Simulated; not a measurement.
CBr3, charge +1, triplet, at a GFN2-xTB geometry of the parent state (a state made from the parent by changing its charge; the spin is typed, not shown lowest); SVWN5/pcseg-1.

The input:
Input:
```yaml
crystal:
  periodic: [false, false, false]
  atoms:
    - {symbol: Br, position_ang: [-0.90210057, 1.60547864, 0.00874749]}
    - {symbol: C, position_ang: [-0.00024609, -0.00644433, 0.35123384]}
    - {symbol: Br, position_ang: [-0.93921857, -1.58329200, -0.04978510]}
    - {symbol: Br, position_ang: [1.84136133, -0.02108190, -0.01917391]}
basis:
  gaussian:
    orbitals: pcseg-1.json
hamiltonian:
  xc: {name: SVWN5}
total_charge: 1
magnetization: {spin_polarized: true, initial_magnetization: 2}
```
The basis file holds pcseg-1 in the JSON format of the Basis Set Exchange.

Output, abridged:

```
Functional definition: SVWN5
1149 factors; their error is unknown
mean field evaluation 1: about -210832.7905 eV, gradient 4.5e1 eV
mean field evaluation 2: about -210797.8937 eV, gradient 7.9e1 eV
mean field evaluation 4: about -210842.2345 eV, gradient 3.4e0 eV
mean field evaluation 8: about -210842.2946 eV, gradient 1.3e-1 eV
mean field evaluation 16: about -210842.2609 eV, gradient 2.0e-4 eV
mean field evaluation 32: about -210841.0346 eV, gradient 4.1e0 eV
mean field evaluation 64: about -210841.7221 eV, gradient 7.4e-1 eV
mean field evaluation 96: about -210842.0421 eV, gradient 1.3e0 eV
mean field -210842.26087870 eV, -7748.3101732750 hartree, gradient 3.1e-5 eV, S^2 2.001791; 8 other end points of the search recorded, 0 dependent functions left out
reference -210842.26090515 eV, -7748.3101742468 hartree; 56, 54 occupied and 39, 41 virtual orbitals, 1149 factors
Total energy: -210842.26090515 eV, -7748.3101742468 hartree
```
